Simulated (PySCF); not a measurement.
Compound: CH₁₀OSi₃.
SMILES with atom numbers: `[SiH3:1][CH2:2][SiH2:3][O:4][SiH3:5]` (hydrogens: H6, H7, H8 on Si1; H9, H10 on C2; H11, H12 on Si3; H13, H14, H15 on Si5)

Jobs on this species (15 atoms, 66 electrons) with PySCF (density fitting). Hardware of each: one thread, Arm Neoverse V2 (aarch64), on a shared host. Other jobs ran on the host; a repeat could differ by tens of per cent or more. Peak memory is the resident size of the whole Python process, interpreter and libraries included.

Question: Rank these jobs by wall time, shortest first.
A. PBE0/def2-SVPD, IEF-PCM acetonitrile; 6 singlets by full TDDFT, polarisability; 195 basis functions
B. PBE0-D3(BJ)/def2-SVP, grid level 1; geometry optimisation from a GFN2-xTB start; 132 basis functions
C. BHandHLYP/aug-pcX-1 (pcseg-1 on H, def2-SVPD on Si); K-edge TDA, 16 lines; 188 basis functions

Answer: C (9.9 s), A (20 s), B (85 s).

All jobs:

```tsv
level and settings	work	basis functions	SCF cycles	wall time	peak memory
BHandHLYP/aug-pcX-1 (pcseg-1 on H, def2-SVPD on Si)	K-edge TDA, 16 lines	188	12	9.9 s	0.79 GiB
PBE0/pcSseg-1, IEF-PCM dichloromethane	shieldings	156	13	13 s	0.85 GiB
PBE0/pcSseg-1, IEF-PCM acetonitrile	shieldings, charges and field gradients	156	13	14 s	0.98 GiB
PBE0/def2-SVPD, IEF-PCM acetonitrile	6 singlets by full TDDFT, polarisability	195	12	20 s	0.87 GiB
PBE0/def2-SVPD, IEF-PCM dichloromethane	6 singlets by full TDDFT, polarisability	195	12	20 s	0.84 GiB
PBE0/def2-SVPD	6 singlets by full TDDFT, polarisability, dynamic polarisability, density and orbital grids written	195	13	27 s	0.84 GiB
PBE0-D3(BJ)/def2-SVP, grid level 1	geometry optimisation from a GFN2-xTB start	132	94	85 s	0.51 GiB
```

Question: What do all jobs in the table cost together?

Answer: About 3.1 min; the longest takes about 45 % of that, and about 8.6 times as long as the shortest.
